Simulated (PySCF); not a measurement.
H₂AlFS₂ (SMILES [F][Al]([SH])[SH]), singlet, at a GFN2-xTB geometry (such geometries of metal compounds can be far from the true shape); PBE0/6-31G, IEF-PCM(water) in PySCF.

The PySCF input:
```python
from pyscf import gto, scf, dft, solvent

mol = gto.M(
    atom='''
Al    0.158320   -0.344807    0.062146
F     0.943104   -1.708515    0.556843
S     0.349079    1.394362    1.386274
H     1.121440    0.704358    2.215857
S    -0.995692   -0.260433   -1.790097
H    -1.321735    1.011888   -1.574175
''',
    basis='6-31g',
    charge=0,
    spin=0,
    verbose=4,
)

mf = dft.RKS(mol)
mf.xc = 'pbe0'
mf = mf.PCM()
mf.with_solvent.method = 'IEF-PCM'
mf.with_solvent.eps = 78.3553
mf.with_solvent.lebedev_order = 11
mf.kernel()
```

Problem. What does PySCF print? Leave out banner, timings and long lists.

Solution. 
```
PySCF version 2.14.0

[INPUT] verbose = 4
[INPUT] num. atoms = 6
[INPUT] num. electrons = 56
[INPUT] charge = 0
[INPUT] spin (= nelec alpha-beta = 2S) = 0
[INPUT] symmetry False subgroup None
[INPUT] Mole.unit = angstrom
[INPUT] Symbol           X                Y                Z      unit          X                Y                Z       unit  Magmom
[INPUT]  1 Al     0.158320000000  -0.344807000000   0.062146000000 AA    0.299181440041  -0.651590795833   0.117438919737 Bohr   0.0
[INPUT]  2 F      0.943104000000  -1.708515000000   0.556843000000 AA    1.782208266982  -3.228625429711   1.052280764381 Bohr   0.0
[INPUT]  3 S      0.349079000000   1.394362000000   1.386274000000 AA    0.659663705837   2.634962298501   2.619678193605 Bohr   0.0
[INPUT]  4 H      1.121440000000   0.704358000000   2.215857000000 AA    2.119214465132   1.331043713646   4.187362861200 Bohr   0.0
[INPUT]  5 S     -0.995692000000  -0.260433000000  -1.790097000000 AA   -1.881585184420  -0.492147043799  -3.382793066406 Bohr   0.0
[INPUT]  6 H     -1.321735000000   1.011888000000  -1.574175000000 AA   -2.497717159252   1.912191188734  -2.974759622137 Bohr   0.0

nuclear repulsion = 244.703810242816
number of shells = 30
number of NR pGTOs = 168
number of NR cGTOs = 52
basis = 6-31g
ecp = {}

******** <class 'pyscf.solvent._attach_solvent.PCMRKS'> ********
method = PCMRKS
initial guess = minao
damping factor = 0
level_shift factor = 0
DIIS = <class 'pyscf.scf.diis.CDIIS'>
diis_start_cycle = 1
diis_space = 8
diis_damp = 0
SCF conv_tol = 1e-09
SCF conv_tol_grad = None
SCF max_cycles = 50
direct_scf = True
direct_scf_tol = 1e-13
XC library pyscf.dft.libxc version 7.1.2
    S. Lehtola, C. Steigemann, M. J. T. Oliveira, and M. A. L. Marques,  SoftwareX 7, 1–5 (2018)
XC functionals = pbe0
    C. Adamo and V. Barone,  J. Chem. Phys. 110, 6158 (1999)
    M. Ernzerhof and G. E. Scuseria,  J. Chem. Phys. 110, 5029 (1999)
radial grids:
    Treutler-Ahlrichs [JCP 102, 346 (1995); DOI:10.1063/1.469408] (M4) radial grids

becke partition: Becke, JCP 88, 2547 (1988); DOI:10.1063/1.454033
pruning grids: <function nwchem_prune>
grids dens level: 3
symmetrized grids: False
atomic radii adjust function: <function treutler_atomic_radii_adjust>
small_rho_cutoff = 0
******** <class 'pyscf.solvent.pcm.PCM'> (In testing) ********

WARN: PCM is an experimental feature. It is still in testing.
Features and APIs may be changed in the future.

lebedev_order = 11 (50 grids per sphere)
eps = 78.3553
frozen = False
Set gradient conv threshold to 3.16228e-05
Initial guess from minao.
tot grids = 90824
PCM E_diel = -0.000929735372174449
Solvent Energy = -0.000929735372174449
init E= -1139.60884381031
  HOMO = -0.297331683524967  LUMO = -0.0597640691075292  gap/eV = 6.46454
PCM E_diel = -0.0373768452725611
Solvent Energy = -0.0373768452725611
cycle= 1 E= -1139.29086468627  delta_E= 0.318  |g|= 0.657  |ddm|= 2.36
  HOMO = -0.25189146540068  LUMO = -0.0195661249319006  gap/eV = 6.32189
PCM E_diel = -0.0116368166246145
Solvent Energy = -0.0116368166246145
cycle= 2 E= -1139.20210878656  delta_E= 0.0888  |g|= 1.03  |ddm|= 1.64
  HOMO = -0.27376697062934  LUMO = -0.0327918673478402  gap/eV = 6.55727
PCM E_diel = -0.0202725233593684
Solvent Energy = -0.0202725233593684
cycle= 3 E= -1139.38516891212  delta_E= -0.183  |g|= 0.0937  |ddm|= 0.919
  HOMO = -0.286500053685224  LUMO = -0.0332193245853887  gap/eV = 6.89212
PCM E_diel = -0.0222467754860005
Solvent Energy = -0.0222467754860005
cycle= 4 E= -1139.38775485776  delta_E= -0.00259  |g|= 0.0187  |ddm|= 0.159
  HOMO = -0.282825056358474  LUMO = -0.0311191479763926  gap/eV = 6.84927
PCM E_diel = -0.0219972226143682
Solvent Energy = -0.0219972226143682
cycle= 5 E= -1139.38787041856  delta_E= -0.000116  |g|= 0.000903  |ddm|= 0.0295
  HOMO = -0.28299651121561  LUMO = -0.0312647122381422  gap/eV = 6.84997
PCM E_diel = -0.0219817956115251
Solvent Energy = -0.0219817956115251
cycle= 6 E= -1139.38787068829  delta_E= -2.7e-07  |g|= 0.00021  |ddm|= 0.00195
  HOMO = -0.282974350807343  LUMO = -0.0312437082914097  gap/eV = 6.84994
PCM E_diel = -0.0219865805365385
Solvent Energy = -0.0219865805365385
cycle= 7 E= -1139.38787069882  delta_E= -1.05e-08  |g|= 7.95e-05  |ddm|= 0.000417
  HOMO = -0.282975791208135  LUMO = -0.0312441872904261  gap/eV = 6.84997
PCM E_diel = -0.0219863449579581
Solvent Energy = -0.0219863449579581
cycle= 8 E= -1139.3878707011  delta_E= -2.28e-09  |g|= 1.36e-05  |ddm|= 0.00014
  HOMO = -0.282976572811423  LUMO = -0.0312453588986277  gap/eV = 6.84996
PCM E_diel = -0.0219863326505959
Solvent Energy = -0.0219863326505959
cycle= 9 E= -1139.38787070115  delta_E= -5.12e-11  |g|= 2.04e-06  |ddm|= 2.29e-05
  HOMO = -0.282976534259462  LUMO = -0.0312450482027866  gap/eV = 6.84996
PCM E_diel = -0.0219863481116479
Solvent Energy = -0.0219863481116479
Extra cycle  E= -1139.38787070115  delta_E= -2.27e-13  |g|= 2.37e-06  |ddm|= 4.88e-06
converged SCF energy = -1139.38787070115
```
